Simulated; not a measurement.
Results of a calculation; reference values are marked as such.
All-electron atom: Np13+ in [Hg]. Level of theory: non-relativistic Kohn-Sham, PBE, spin-polarised, spherical densities, point nucleus; relativity is left out, which matters for an element this heavy (a radial shooting solver on a logarithmic mesh with Libxc functionals).

Normalised radial functions P(r) = r R(r), r in bohr:

r	5p	5d	6p
0.001106	0.0024	0.0000	0.0013
0.001463	0.0042	0.0000	0.0023
0.001952	0.0072	0.0001	0.0039
0.002603	0.0125	0.0002	0.0068
0.003472	0.0213	0.0005	0.0115
0.00463	0.0358	0.0011	0.0194
0.006176	0.0592	0.0024	0.0321
0.008171	0.0941	0.0052	0.0511
0.0109	0.1466	0.0113	0.0796
0.01454	0.2177	0.0241	0.1182
0.01939	0.3020	0.0493	0.1639
0.02586	0.3791	0.0959	0.2055
0.03449	0.4054	0.1749	0.2194
0.046	0.3180	0.2912	0.1713
0.06086	0.0790	0.4234	0.0407
0.08118	-0.2819	0.5171	-0.1552
0.1083	-0.5531	0.4548	-0.2993
0.1444	-0.4323	0.1367	-0.2258
0.1926	0.1582	-0.3702	0.1016
0.2569	0.7527	-0.7283	0.4089
0.3399	0.6439	-0.5424	0.2963
0.4533	-0.2836	0.2267	-0.2511
0.6046	-1.2187	1.0492	-0.6244
0.8064	-1.3334	1.2960	-0.2372
1.076	-0.7741	0.9084	0.6173
1.435	-0.2469	0.3787	1.0372
1.898	-0.0416	0.0907	0.7276
2.532	-0.0028	0.0097	0.2411
3.377	-0.0001	0.0004	0.0331
4.504	0.0000	0.0000	0.0015

5p: eigenvalue -402.03 eV, 3 radial nodes at r = 0.0651, 0.181, 0.421 bohr, <r> = 0.758 bohr, 90 % of the charge inside 1.07 bohr. 5d: eigenvalue -310.71 eV, 2 radial nodes at r = 0.157, 0.422 bohr, <r> = 0.824 bohr, 90 % of the charge inside 1.18 bohr. 6p (empty): eigenvalue -187.12 eV, 4 radial nodes at r = 0.0649, 0.178, 0.402, 0.877 bohr, <r> = 1.47 bohr, 90 % of the charge inside 2.03 bohr.

Run time: the calculation behind this took 0.27 s (wall time) on one thread (processor not recorded).
